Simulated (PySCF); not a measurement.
Structure problem from calculated spectra and properties.

Formula: C7H8P2.

| Item | Value |
| --- | --- |
| Valence photoelectron | vertical ionisation energy: 8.67 eV [ΔSCF wB97X-D/def2-SVPD] |
| Triplet | lowest triplet excitation (Tamm–Dancoff): 2.24 eV [TDA wB97X-D/def2-SVPD] |
| Rotational structure | rotational constants A, B, C: 2.913, 0.615, 0.549 GHz [PBE0-D3(BJ)/def2-SVP] |
| UV, first state | lowest singlet excitation: 3.20 eV (388 nm, f = 0.001) [TDDFT wB97X-D/def2-SVPD] |
| UV, strongest line | among the 10 lowest singlet transitions: S10 at 6.61 eV (188 nm, f = 0.143) [TDDFT wB97X-D/def2-SVPD] |
| 1H NMR | chemical shifts (computed TMS as zero) by class: 9.38 (1 H), 7.41 (2 H), 7.40 (2 H), 7.25 (1 H), 4.27 (2 H) ppm [GIAO CAM-B3LYP/pcSseg-1] |
| 13C NMR | chemical shifts (computed TMS as zero) by class: 145.9 (1 C), 138.8 (2 C), 138.3 (2 C), 135.5 (1 C), 54.8 (1 C) ppm [GIAO CAM-B3LYP/pcSseg-1] |

Gas-phase values; electronic properties from PySCF, density fitting. Levels stand in brackets. Isolated species at its PBE0-D3(BJ)/def2-SVP geometry (one conformer only). Each NMR value is the plain mean over a class of atoms that symmetry, rotation or inversion makes alike.

**Question.** Propose a structure and show how it fits.

**Answer.** Numbering: `[H]/[P:1]=[P:2]/[CH2:3][c:4]1[cH:5][cH:6][cH:7][cH:8][cH:9]1`. 7 carbons fall into 5 classes; from least to most shielded: substituted aromatic carbon [C4] (145.9 ppm), aromatic CH carbon [C5/C9] (138.8 ppm, 2 C), aromatic CH carbon [C6/C8] (138.3 ppm, 2 C), aromatic CH carbon [C7] (135.5 ppm), chain sp3 carbon bound to phosphorus [C3] (54.8 ppm). Hydrogen classes from least to most shielded: 1 H on a phosphorus bonded to P and H, P1 (9.38 ppm), 2 H on the ortho carbons, C5/C9 (7.41 ppm), 2 H on the meta carbons, C6/C8 (7.40 ppm), 1 H on the para carbon, C7 (7.25 ppm), 2 H on an sp3 carbon bound to phosphorus, C3 (4.27 ppm). The first electron is taken from the HOMO, whose largest Löwdin shares are 0.19 on the phosphorus bonded to C and P, 0.14 on an aromatic CH carbon, 0.14 on the substituted aromatic carbon and 0.13 on the phosphorus bonded to P and H. The optimised geometry has point group C1 and is an asymmetric top. Structure: `[H]/P=P/Cc1ccccc1`. Computed isomers that give other values at the same levels: `c1cpc(C2CC2)cp1` (rotational constant A: 2.485 GHz; this holds for the one conformer computed); `C=Cc1ccpc(C)p1` (rotational constant A: 2.259 GHz; this holds for the one conformer computed). The assignments are read from this structure; whether some other isomer fits the data as well wasn't checked.

Conformer computed: `[H]/[P:1]=[P:2]/[CH2:3][c:4]1[cH:5][cH:6][cH:7][cH:8][cH:9]1`: P1–P2–C3–C4 111°, P2–C3–C4–C5 -88°.

Wall time of the runs with 17 atoms in the input: CAM-B3LYP/pcSseg-1 NMR shielding, 46 s; PBE0-D3(BJ)/def2-SVP geometry optimisation (3 runs), 1.8 to 3.1 min each; TDDFT wB97X-D/def2-SVPD, 8.5 min. They ran on one thread of Arm Neoverse V1. This isn't a like-for-like benchmark. The hosts were shared with other jobs, which can slow a run.
